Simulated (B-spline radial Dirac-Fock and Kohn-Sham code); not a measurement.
**Diagram lines of Fr³⁴⁺**

System: Fr³⁴⁺, [Kr] 4d10 4f7.

Input file task.json (cfg lists n, l and occupation; rrms is the nuclear radius in fm):

```json
{"items": [{
  "Z": 87,
  "q": 34,
  "cfg": [[1, 0, 2], [2, 0, 2], [2, 1, 6], [3, 0, 2], [3, 1, 6], [3, 2, 10], [4, 0, 2], [4, 1, 6], [4, 2, 10], [4, 3, 7]],
  "A": 223,
  "rrms": 5.6951,
  "do": ["binding"]
}]}
```

Run with: `python xray_run.py task.json out`

Calculated with a radial atomic solver, using Dirac-Fock ΔSCF + Breit + QED. A line energy is the difference of two single-hole energies; the list is a selection of electric-dipole transitions between resolved j subshells. No correlation.

| line | energy (keV) | wavelength (Å) |
| --- | --- | --- |
| Kβ2' | 100.426 | 0.12346 |
| Kβ2'' | 100.240 | 0.12369 |
| Kβ1 | 97.493 | 0.12717 |
| Kβ3 | 96.829 | 0.12804 |
| Kα1 | 86.107 | 0.14399 |
| Kα2 | 83.230 | 0.14896 |
| Lγ3 | 17.934 | 0.69134 |
| Lγ2 | 17.748 | 0.69859 |
| Lγ1 | 17.435 | 0.71113 |
| Lγ5 | 16.861 | 0.73531 |
| Lβ3 | 15.001 | 0.82650 |
| Lβ1 | 14.788 | 0.83839 |
